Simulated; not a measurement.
Species: Dy. Configuration: [Xe] 4f10.5 6s1.5 (fractional occupations, a model configuration). All-electron calculation, scalar-relativistic Kohn-Sham, PBE, spin-unpolarised, spherical densities, point nucleus. Program: a radial shooting solver on a logarithmic mesh with Libxc functionals.

Unscreened Slater integrals over Kohn-Sham orbitals (cm^-1).

F0(4f,4f): 228830
F2(4f,4f): 103770
F4(4f,4f): 64268
F6(4f,4f): 46015
F0(4f,6s): 60181
G3(4f,6s): 2240.9
F0(4f,5p): 149040
F2(4f,5p): 51461
G2(4f,5p): 29425
G4(4f,5p): 21887
F0(4f,5s): 170190
G3(4f,5s): 33755
F0(6s,6s): 46016
F0(6s,5p): 58388
G1(6s,5p): 3824.8
F0(6s,5s): 59165
G0(6s,5s): 1876.0
F0(5p,5p): 126440
F2(5p,5p): 67535
F0(5p,5s): 136820
G1(5p,5s): 90342
F0(5s,5s): 150850

Derived for the open shells (J is the average intra-shell exchange parameter used in DFT+U). 4f: F4/F2 = 0.619, F6/F2 = 0.443, J = (286 F2 + 195 F4 + 250 F6)/6435 = 8347 cm^-1.

Timing: the run behind this took 0.89 s on one thread (processor not recorded).
